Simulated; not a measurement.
Two members of one family (Ln(CH2SiH3)3), computed with an electronic-structure code in the gas phase; def2 core potentials for Er, Ho, no spin–orbit coupling. HOMO and LUMO are taken over both spins. With an open 4f shell the SCF may have ended above the lowest state. The structures are stationary points that may keep the symmetry of their start.

First: Ho(CH2SiH3)3 (quintet, charge 0, PBE-D4/def2-SVP geometry).

Cartesian coordinates in Å:
```
Ho -0.232 -0.283 -0.052
C 2.071 0.067 -0.528
Si 2.043 -1.209 -1.858
H 2.213 1.098 -0.918
H 2.810 -0.131 0.275
H 0.532 -1.656 -1.875
H 2.254 -0.795 -3.289
H 2.748 -2.508 -1.575
C -1.436 1.643 -0.622
Si -0.424 3.201 -0.390
H -1.857 1.610 -1.655
H -2.299 1.657 0.089
H 0.340 3.127 0.918
H 0.609 3.335 -1.486
H -1.197 4.501 -0.349
C -0.618 -0.949 2.202
Si -1.486 -2.483 1.659
H 0.365 -1.153 2.684
H -1.226 -0.302 2.866
H -2.983 -2.481 1.806
H -1.300 -2.450 0.097
H -0.926 -3.838 2.003
```

| level | HOMO (eV) | LUMO (eV) | gap (eV) |
| --- | --- | --- | --- |
| PBE-D4/def2-SVP | -5.36 | -4.38 | 0.98 |
| PBE-D4/def2-TZVP | -5.43 | -4.48 | 0.94 |
| r2SCAN-D4/def2-TZVP | -5.70 | -3.20 | 2.50 |
| PBE0-D4/def2-SVP | -6.61 | -1.38 | 5.22 |
| PBE0-D4/def2-TZVP | -6.62 | -1.44 | 5.18 |

Metal–donor distances: 3 × C 2.34 to 2.38 Å, 3 × Si 3.05 to 3.51 Å.

Second: Er(CH2SiH3)3 (quartet, charge 0, PBE-D4/def2-SVP geometry).

Cartesian coordinates in Å:
```
Er 0.185 -0.090 0.022
C 0.957 1.869 1.142
Si 2.667 1.597 0.510
H 0.489 2.807 0.775
H 0.877 1.818 2.249
H 2.530 0.252 -0.301
H 3.188 2.543 -0.538
H 3.752 1.246 1.492
C -1.065 0.326 -1.921
Si -2.703 1.173 -1.617
H -0.440 0.950 -2.605
H -1.240 -0.654 -2.429
H -3.560 0.332 -0.694
H -2.488 2.497 -0.918
H -3.548 1.464 -2.840
C -0.746 -1.787 1.418
Si 0.539 -2.990 0.869
H -0.705 -1.556 2.504
H -1.779 -2.077 1.134
H 0.106 -4.129 -0.015
H 1.426 -2.134 -0.111
H 1.558 -3.458 1.873
```

Q: Estimate how these quantities change from the first to the second (second minus first).

A: 
| level | Δ HOMO (eV) | Δ LUMO (eV) | Δ gap (eV) |
| --- | --- | --- | --- |
| PBE-D4/def2-SVP | 0.00 | -0.13 | -0.12 |
| PBE-D4/def2-TZVP | 0.00 | -0.11 | -0.11 |
| r2SCAN-D4/def2-TZVP | -0.01 | -0.04 | -0.03 |
| PBE0-D4/def2-SVP | -0.01 | -0.09 | -0.08 |
| PBE0-D4/def2-TZVP | -0.01 | -0.08 | -0.07 |

Metal–donor distances: 3 × C 2.35 to 2.39 Å, 3 × Si 3.04 to 3.55 Å.

Wall-clock times with 22 atoms in the input: PBE-D4/def2-SVP single point (2 runs), 51 to 92 s each; PBE0-D4/def2-SVP single point (2 runs), 2.5 to 3.1 min each; PBE-D4/def2-TZVP single point (2 runs), 2.4 to 4.2 min each; r2SCAN-D4/def2-TZVP single point (2 runs), 5.6 to 7.6 min each; PBE0-D4/def2-TZVP single point (2 runs), 7.7 to 20 min each; PBE-D4/def2-SVP relaxation (2 runs), 17 min each. They ran on 4 threads of Intel Xeon or Intel Xeon at 2.5 GHz. Launch command of the longest: `dft run in.yaml --threads 4 --pin off --events-out ev --progress --plain --max-ram 9574MiB`. This isn't a like-for-like benchmark. The hosts were shared, so the times are rough. The program was a development build.
